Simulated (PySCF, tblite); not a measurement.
Isomers of C4H8FO2 (doublet state), one GFN2-xTB conformer each. Single-point energies are computed at B3LYP/pcH-1 (PySCF, gas phase, no added dispersion term), electronic only. GFN2-xTB treats the open shell by occupation alone, and not every SCF solution was tested for stability.

| SMILES | GFN2-xTB relative energy (kJ/mol) |
| --- | --- |
| [CH2]OCCOCF | 62.3 |
| CCO[C](F)OC | 0.0 |
| [CH2]O[C@H](F)OCC | 33.3 |
| COC[C](F)OC | 42.4 |

Conformers: `[CH2:1][O:2][CH2:3][CH2:4][O:5][CH2:6][F:7]` (doublet state) with H–C1–O2–C3 24° and 176°, C1–O2–C3–C4 72°, O2–C3–C4–O5 178°, C3–C4–O5–C6 -177°, C4–O5–C6–F7 -68°; `[CH3:1][CH2:2][O:3][C:4]([F:5])[O:6][CH3:7]` (doublet state) with C1–C2–O3–C4 -179°, C2–O3–C4–F5 -68°, O3–C4–O6–C7 176°; `[CH2:1][O:2][C@H:3]([F:4])[O:5][CH2:6][CH3:7]` (doublet state) with H–C1–O2–C3 179° and 21°, C1–O2–C3–F4 -159°, O2–C3–O5–C6 -166°, C3–O5–C6–C7 -76°; `[CH3:1][O:2][CH2:3][C:4]([F:5])[O:6][CH3:7]` (doublet state) with C1–O2–C3–C4 75°, O2–C3–C4–F5 71°, C3–C4–O6–C7 166°.

Task: What does B3LYP/pcH-1 give for the same structures?

Result: 
| SMILES | B3LYP/pcH-1 E (Eh) | B3LYP/pcH-1 (kJ/mol) | GFN2-xTB (kJ/mol) | point group |
| --- | --- | --- | --- | --- |
| CCO[C](F)OC | -407.48603 | 0.0 | 0.0 | C1 |
| [CH2]O[C@H](F)OCC | -407.48371 | 6.1 | 33.3 | C1 |
| COC[C](F)OC | -407.46971 | 42.8 | 42.4 | C1 |
| [CH2]OCCOCF | -407.46870 | 45.5 | 62.3 | C1 |

Both levels put the same isomer lowest; measured from each level's own lowest isomer, the values differ by up to 27.2 kJ/mol ([CH2]O[C@H](F)OCC: 33.3 against 6.1). Neighbours under 21 kJ/mol apart (CCO[C](F)OC and [CH2]O[C@H](F)OCC; COC[C](F)OC and [CH2]OCCOCF) can change places with a better method, another conformer or zero-point energy.

Task: What happens when harmonic zero-point energies from GFN2-xTB frequencies are added?

Result: 
```json
{"SMILES": "CCO[C](F)OC", "ZPE (kJ/mol)": "304.8", "electronic (kJ/mol)": "0.0", "with ZPE (kJ/mol)": "0.0"}
{"SMILES": "[CH2]O[C@H](F)OCC", "ZPE (kJ/mol)": "302.4", "electronic (kJ/mol)": "6.1", "with ZPE (kJ/mol)": "3.7"}
{"SMILES": "COC[C](F)OC", "ZPE (kJ/mol)": "305.0", "electronic (kJ/mol)": "42.8", "with ZPE (kJ/mol)": "43.0"}
{"SMILES": "[CH2]OCCOCF", "ZPE (kJ/mol)": "303.6", "electronic (kJ/mol)": "45.5", "with ZPE (kJ/mol)": "44.3"}
```

The zero-point energies span 2.6 kJ/mol. The order is unchanged.

Wall times with 15 atoms in the input: PySCF (4 runs), 46 to 56 s each. They ran on one thread of various Arm Neoverse and Intel Xeon processors. The times give a sense of scale. The hosts were shared with other jobs, which can slow a run.
